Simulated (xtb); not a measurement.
xtb input (GFN1-xTB):

```bash
xtb mol.xyz --gfn 1 --sp --chrg 0 --uhf 1
```
mol.xyz:
```
2

Hg    -0.00000000    -0.00000000    -0.43084330
Cl     0.00000000     0.00000000     2.02749787
```

Output:

```
-----------------------------------------------------------
     |                   =====================                   |
     |                           x T B                           |
     |                   =====================                   |
     |                         S. Grimme                         |
     |          Mulliken Center for Theoretical Chemistry        |
     |                    University of Bonn                     |
      -----------------------------------------------------------

   xtb is free software: you can redistribute it and/or modify it under
   the terms of the GNU Lesser General Public License as published by
   the Free Software Foundation, either version 3 of the License, or
   (at your option) any later version.

   xtb is distributed in the hope that it will be useful,
   but WITHOUT ANY WARRANTY; without even the implied warranty of
   MERCHANTABILITY or FITNESS FOR A PARTICULAR PURPOSE.  See the
   GNU Lesser General Public License for more details.

   Cite this work as:
   * C. Bannwarth, E. Caldeweyher, S. Ehlert, A. Hansen, P. Pracht,
     J. Seibert, S. Spicher, S. Grimme, WIREs Comput. Mol. Sci., 2020, 11,
     e01493. DOI: 10.1002/wcms.1493

   for GFN2-xTB:
   * C. Bannwarth, S. Ehlert and S. Grimme., J. Chem. Theory Comput., 2019,
     15, 1652-1671. DOI: 10.1021/acs.jctc.8b01176
   for GFN1-xTB:
   * S. Grimme, C. Bannwarth, P. Shushkov, J. Chem. Theory Comput., 2017,
     13, 1989-2009. DOI: 10.1021/acs.jctc.7b00118
   for GFN0-xTB:
   * P. Pracht, E. Caldeweyher, S. Ehlert, S. Grimme, ChemRxiv, 2019, preprint.
     DOI: 10.26434/chemrxiv.8326202.v1
   for GFN-FF:
   * S. Spicher and S. Grimme, Angew. Chem. Int. Ed., 2020, 59, 15665-15673.
     DOI: 10.1002/anie.202004239

   for ALPB and GBSA implicit solvation:
   * S. Ehlert, M. Stahn, S. Spicher, S. Grimme, J. Chem. Theory Comput.,
     2021, 17, 4250-4261. DOI: 10.1021/acs.jctc.1c00471

   for ddCOSMO and CPCM-X implicit solvation:
   * M. Stahn, S. Ehlert, S. Grimme, J. Phys. Chem. A,
     2023, XX, XXXX-XXXX. DOI: 10.1021/acs.jpca.3c04382

   for DFT-D4:
   * E. Caldeweyher, C. Bannwarth and S. Grimme, J. Chem. Phys., 2017,
     147, 034112. DOI: 10.1063/1.4993215
   * E. Caldeweyher, S. Ehlert, A. Hansen, H. Neugebauer, S. Spicher,
     C. Bannwarth and S. Grimme, J. Chem. Phys., 2019, 150, 154122.
     DOI: 10.1063/1.5090222
   * E. Caldeweyher, J.-M. Mewes, S. Ehlert and S. Grimme, Phys. Chem. Chem. Phys.
     2020, 22, 8499-8512. DOI: 10.1039/D0CP00502A

   for sTDA-xTB:
   * S. Grimme and C. Bannwarth, J. Chem. Phys., 2016, 145, 054103.
     DOI: 10.1063/1.4959605

   in the mass-spec context:
   * V. Asgeirsson, C. Bauer and S. Grimme, Chem. Sci., 2017, 8, 4879.
     DOI: 10.1039/c7sc00601b
   * J. Koopman and S. Grimme, ACS Omega 2019, 4, 12, 15120-15133.
     DOI: 10.1021/acsomega.9b02011

   for metadynamics refer to:
   * S. Grimme, J. Chem. Theory Comput., 2019, 155, 2847-2862
     DOI: 10.1021/acs.jctc.9b00143

   for SPH calculations refer to:
   * S. Spicher and S. Grimme, J. Chem. Theory Comput., 2021, 17, 1701-1714
     DOI: 10.1021/acs.jctc.0c01306

   for ONIOM refer to:
   * C. Plett, A. Katbashev, S. Ehlert, S. Grimme, M. Bursch,
     Phys. Chem. Chem. Phys., 2023, 25, 17860-17868. DOI: 10.1039/D3CP02178E

   for DIPRO refer to:
   * J. Kohn, N. Gildemeister, S. Grimme, D. Fazzi, A. Hansen,
     J. Chem. Phys., 2023, just accepted.

   for PTB refer to:
   * S. Grimme, M. Mueller, A. Hansen, J. Chem. Phys., 2023, 158, 124111.
     DOI: 10.1063/5.0137838

   with help from (in alphabetical order)
   P. Atkinson, C. Bannwarth, F. Bohle, G. Brandenburg, E. Caldeweyher
   M. Checinski, S. Dohm, S. Ehlert, S. Ehrlich, I. Gerasimov, C. Hölzer
   A. Katbashev, J. Kohn, J. Koopman, C. Lavigne, S. Lehtola, F. März, M. Müller,
   F. Musil, H. Neugebauer, J. Pisarek, C. Plett, P. Pracht, F. Pultar,
   J. Seibert, P. Shushkov, S. Spicher, M. Stahn, M. Steiner, T. Strunk,
   J. Stückrath, T. Rose, and J. Unsleber

   ID    Z sym.   atoms
    1   80 Hg     1
    2   17 Cl     2

           -------------------------------------------------
          |                Calculation Setup                |
           -------------------------------------------------

           -------------------------------------------------
          |                 G F N 1 - x T B                 |
           -------------------------------------------------

        Reference                      10.1021/acs.jctc.7b00118
      * Hamiltonian:
        H0-scaling (s, p, d)           1.850000    2.250000    2.000000
        zeta-weighting                 0.000000
      * Dispersion:
        s8                             2.400000
        a1                             0.630000
        a2                             5.000000
        s9                             0.000000
      * Repulsion:
        kExp                           1.500000
        rExp                           1.000000
      * Coulomb:
        alpha                          2.000000
        third order                    atomic
        anisotropic                    false
      * Halogen bond correction:
        rad-scale                      1.300000
        damping                        0.440000

          ...................................................
          :                      SETUP                      :
          :.................................................:
          :  # basis functions                  14          :
          :  # atomic orbitals                  13          :
          :  # shells                            5          :
          :  # electrons                         9          :
          :  # halogen bonds                     0          :
          :  max. iterations                   250          :
          :  Hamiltonian                  GFN1-xTB          :
          :  restarted?                      false          :
          :  GBSA solvation                  false          :
          :  PC potential                    false          :
          :  electronic temp.          300.0000000     K    :
          :  accuracy                    1.0000000          :
          :  -> integral cutoff          0.2500000E+02      :
          :  -> integral neglect         0.1000000E-07      :
          :  -> SCF convergence          0.1000000E-05 Eh   :
          :  -> wf. convergence          0.2000000E-04 e    :
          :  Broyden damping             0.4000000          :
          :  net charge                          0          :
          :  unpaired electrons                  1          :
          ...................................................

 iter      E             dE          RMSdq      gap      omega  full diag
   1     -5.1169304 -0.511693E+01  0.249E+00    6.32       0.0  T
   2     -5.1172737 -0.343263E-03  0.151E+00    6.41       1.0  T
   3     -5.1173018 -0.281478E-04  0.169E-01    6.51       1.0  T
   4     -5.1173167 -0.148635E-04  0.112E-02    6.50       6.3  T
   5     -5.1173168 -0.830498E-07  0.205E-03    6.50      34.5  T
   6     -5.1173168 -0.348424E-10  0.604E-05    6.50    1171.5  T
   7     -5.1173168 -0.203926E-11  0.513E-07    6.50  100000.0  T

   *** convergence criteria satisfied after 7 iterations ***

         #    Occupation            Energy/Eh            Energy/eV
      -------------------------------------------------------------
         1        2.0000           -0.8920806             -24.2747
         2        2.0000           -0.5414299             -14.7331
         3        2.0000           -0.4674364             -12.7196
         4        2.0000           -0.4674364             -12.7196
         5        1.0000           -0.4061978             -11.0532 (HOMO)
         6                         -0.1671698              -4.5489 (LUMO)
         7                         -0.1671698              -4.5489
         8                         -0.0316496              -0.8612
         9                         -0.0269354              -0.7329
        10                         -0.0269354              -0.7329
       ...                                ...                  ...
        13                          0.0656940               1.7876
      -------------------------------------------------------------
                  HL-Gap            0.2390280 Eh            6.5043 eV
             Fermi-level           -0.3616038 Eh           -9.8397 eV

 SCC (total)                   0 d,  0 h,  0 min,  0.003 sec
 SCC setup                      ...        0 min,  0.000 sec (  6.693%)
 Dispersion                     ...        0 min,  0.000 sec (  2.781%)
 classical contributions        ...        0 min,  0.000 sec (  1.038%)
 integral evaluation            ...        0 min,  0.001 sec ( 22.864%)
 iterations                     ...        0 min,  0.001 sec ( 42.999%)
 molecular gradient             ...        0 min,  0.000 sec ( 14.046%)
 printout                       ...        0 min,  0.000 sec (  8.950%)

         :::::::::::::::::::::::::::::::::::::::::::::::::::::
         ::                     SUMMARY                     ::
         :::::::::::::::::::::::::::::::::::::::::::::::::::::
         :: total energy              -5.116999548358 Eh    ::
         :: gradient norm              0.004379574975 Eh/a0 ::
         :: HOMO-LUMO gap              6.504282651971 eV    ::
         ::.................................................::
         :: SCC energy                -5.117316789018 Eh    ::
         :: -> electrostatic           0.008339589877 Eh    ::
         :: repulsion energy           0.000732103866 Eh    ::
         :: dispersion energy         -0.000414863206 Eh    ::
         :: halogen bond corr.         0.000000000000 Eh    ::
         :: add. restraining           0.000000000000 Eh    ::
         :: total charge               0.000000000000 e     ::
         :::::::::::::::::::::::::::::::::::::::::::::::::::::

           -------------------------------------------------
          |                Property Printout                |
           -------------------------------------------------

    * Orbital Energies and Occupations

         #    Occupation            Energy/Eh            Energy/eV
      -------------------------------------------------------------
         1        2.0000           -0.8920806             -24.2747
         2        2.0000           -0.5414299             -14.7331
         3        2.0000           -0.4674364             -12.7196
         4        2.0000           -0.4674364             -12.7196
         5        1.0000           -0.4061978             -11.0532 (HOMO)
         6                         -0.1671698              -4.5489 (LUMO)
         7                         -0.1671698              -4.5489
         8                         -0.0316496              -0.8612
         9                         -0.0269354              -0.7329
        10                         -0.0269354              -0.7329
        11                         -0.0201625              -0.5486
        12                         -0.0201625              -0.5486
        13                          0.0656940               1.7876
      -------------------------------------------------------------
                  HL-Gap            0.2390280 Eh            6.5043 eV
             Fermi-level           -0.3616038 Eh           -9.8397 eV

  Mulliken/CM5 charges         n(s)   n(p)   n(d)
     1Hg    0.18456  0.21609   1.556  0.260  0.000
     2Cl   -0.18456 -0.21609   1.944  5.239  0.002

Wiberg/Mayer (AO) data.
largest (>0.10) Wiberg bond orders for each atom

 ---------------------------------------------------------------------------
     #   Z sym  total        # sym  WBO       # sym  WBO       # sym  WBO
 ---------------------------------------------------------------------------
Note: The following floating-point exceptions are signalling: IEEE_DENORMAL
normal termination of xtb
     1  80 Hg   0.898 --     2 Cl   0.898
     2  17 Cl   0.898 --     1 Hg   0.898
 ---------------------------------------------------------------------------

Topologies differ in total number of bonds
Writing topology from bond orders to xtbtopo.mol

 dipole moment from electron density (au)
     X       Y       Z
   0.0000   0.0000  -0.7372  total (Debye):    1.874

           -------------------------------------------------
          | TOTAL ENERGY               -5.116999548358 Eh   |
          | GRADIENT NORM               0.004379574975 Eh/α |
          | HOMO-LUMO GAP               6.504282651971 eV   |
           -------------------------------------------------

------------------------------------------------------------------------
------------------------------------------------------------------------
 total:
 SCF:
```
